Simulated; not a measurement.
```yaml
crystal:
  periodic: [false, false, false]
  atoms:
    - {symbol: C, position_ang: [-0.451392, 1.041848, 0.038724]}
    - {symbol: C, position_ang: [-0.376910, -0.395280, 0.556655]}
    - {symbol: Si, position_ang: [0.919746, -1.416971, -0.324103]}
    - {symbol: F, position_ang: [0.601769, -1.395497, -1.903379]}
    - {symbol: H, position_ang: [-0.702883, 1.067273, -1.023498]}
    - {symbol: H, position_ang: [-1.213480, 1.613729, 0.574834]}
    - {symbol: H, position_ang: [0.501320, 1.562054, 0.164449]}
    - {symbol: H, position_ang: [-0.131070, -0.414540, 1.624665]}
    - {symbol: H, position_ang: [-1.345904, -0.894285, 0.457217]}
    - {symbol: H, position_ang: [2.281904, -0.819532, -0.162564]}
basis:
  gaussian: {orbitals: aug-cc-pVDZ}
magnetization: {spin_polarized: true, initial_magnetization: 1}
hamiltonian: {xc: {name: CAM-B3LYP}, dispersion: d3bj}
```

```sh
$ dft run in.yaml --threads 4 --pin off --events-out ev --progress --plain --max-ram 10444MiB
```

It prints (some lines left out):

```
Functional definition: CAM-B3LYP
1377 factors; their error is unknown
672 factors; integrals over basis functions are off by at most 7.1e-6 eV
mean field evaluation 1: about -12757.1184 eV, gradient 4.2e1 eV
mean field evaluation 2: about -12755.6295 eV, gradient 4.7e1 eV
mean field evaluation 4: about -12765.2009 eV, gradient 2.7e0 eV
mean field evaluation 8: about -12765.2306 eV, gradient 5.2e-2 eV
mean field evaluation 16: about -12765.2646 eV, gradient 6.9e-5 eV
mean field -12765.26459465 eV, -469.1148212463 hartree, gradient 6.9e-5 eV, S^2 0.751547; 0 other end points of the search recorded, 0 dependent functions left out
reference -12765.26475888 eV, -469.1148272816 hartree; 21, 20 occupied and 129, 130 virtual orbitals, 1377 factors
Total energy: -12765.41393269 eV, -469.1203093179 hartree
```

It took 3.1 s on 4 threads of an Arm Neoverse V2 on a shared host, with 0.59 GiB of host memory at the peak.
